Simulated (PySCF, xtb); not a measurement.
Ga(Cp) (C₅H₅Ga), SMILES [Ga+].c1cc[cH-]c1 (of its parts, which are bonded in the computed structure), neutral, multiplicity 1.

Harmonic wavenumbers (cm⁻¹) from xtb 6.7.1 with GFN2-xTB at its own minimum, in rising order: 173, 173, 200, 525, 525, 755, 756, 767, 782, 782, 810, 810, 1034, 1035, 1074, 1074, 1182, 1212, 1395, 1395, 1428, 1428, 3061, 3062, 3075, 3076, 3087.

Q: What does TPSSh-D3(BJ)/def2-SVP in PySCF give at its own minimum? (An estimate is asked for; the answer gives what the named calculation found.)

A: 217, 217, 247, 583, 583, 805, 805, 811, 836, 837, 904, 904, 1028, 1028, 1076, 1076, 1144, 1282, 1411, 1411, 1475, 1475, 3225, 3225, 3241, 3241, 3252. Paired by order, the mean absolute difference is 65 cm⁻¹ and the zero-point energies are 49.6 and 51.9 kcal/mol.
